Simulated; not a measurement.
[Re(1,2-C2B9H11)(CO)3]- (C₅H₁₁B₉O₃Re⁻), 29 atoms. Hardware: 2 threads of AMD EPYC 7R13 on a shared host and a share (18 GiB) of an NVIDIA H100 80GB HBM3.

In the def2 sets Re takes a core potential; there is no spin–orbit coupling. Correlated methods freeze 17 core orbitals; core or outer-core shells of Re are correlated, in sets that lack core-valence functions. Single mean-field runs in def2-TZVP are fitted with def2-universal-jkfit.

**Question.** How many basis functions does each of these runs have, and roughly what does it cost? PBE0-D4/def2-TZVP, charge -1 singlet, energy, from earlier orbitals; PBE-D4/def2-SVP, charge -1 singlet, relaxation, 22 steps; PBE0-D4/def2-SVP, charge -1 singlet, energy, from earlier orbitals; PBE-D4/def2-SVP, charge -1 singlet, energy, from earlier orbitals; MP2/def2-TZVP, charge -1 singlet, energy, from earlier orbitals; PBE-D4/def2-TZVP, charge -1 singlet, energy and forces, from earlier orbitals; r2SCAN-D4/def2-TZVP, charge -1 singlet, energy, from earlier orbitals; HF/def2-TZVP, charge -1 singlet, energy, from earlier orbitals; CCSD(T)/def2-SVP, charge -1 singlet, energy, from earlier orbitals.

**Answer.** Other jobs shared the machine, so times can vary by a factor of up to 3.

```csv
run,functions,fitting or Cholesky vectors,wall time,peak host memory (GiB)
"HF/def2-TZVP, charge -1 singlet, energy, from earlier orbitals",633,1706,2.7 s,1
"PBE0-D4/def2-SVP, charge -1 singlet, energy, from earlier orbitals",325,3573,3.3 s,1
"PBE-D4/def2-SVP, charge -1 singlet, energy, from earlier orbitals",325,3540,4 s,1
"PBE0-D4/def2-TZVP, charge -1 singlet, energy, from earlier orbitals",633,1706,4.8 s,1.1
"PBE-D4/def2-TZVP, charge -1 singlet, energy and forces, from earlier orbitals",633,1706,5.5 s,1.1
"r2SCAN-D4/def2-TZVP, charge -1 singlet, energy, from earlier orbitals",633,1706,5.5 s,1.1
"MP2/def2-TZVP, charge -1 singlet, energy, from earlier orbitals",633,4246,6 s,1.3
"CCSD(T)/def2-SVP, charge -1 singlet, energy, from earlier orbitals",325,3283,37 s,1.7
"PBE-D4/def2-SVP, charge -1 singlet, relaxation, 22 steps",325,3540,96 s,1
```
